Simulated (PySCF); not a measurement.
F2La, charge +1, singlet, at a GFN2-xTB geometry (such geometries of metal compounds can be far from the true shape) (the multiplicity is a formal guess) (core potentials on La).

The PySCF input:
```python
from pyscf import gto, scf

mol = gto.M(
    atom='''
La    0.339661    0.235568    0.069081
F    -1.548567    0.245262   -1.273320
F    -0.602619   -1.737191    0.835806
''',
    basis='def2-tzvpd',
    ecp={'La': 'def2-tzvpd'},
    charge=1,
    spin=0,
    verbose=5,
)

mf = scf.RHF(mol)
mf = mf.density_fit(auxbasis='def2-universal-jkfit')
mf.kernel()
mf.analyze()
```

Task: Give the total energy at the level PySCF with DF-HF/def2-TZVPD.

Result: -230.004588 Ha

Task: Give the HOMO-LUMO gap at the level DF-HF/def2-TZVPD.

Result: 12.98 eV

Task: Give the HOMO energy at the level DF-HF/def2-TZVPD.

Result: -18.85 eV

Task: Estimate the number of basis functions that DF-HF/def2-TZVPD returns for this input.

Result: 123
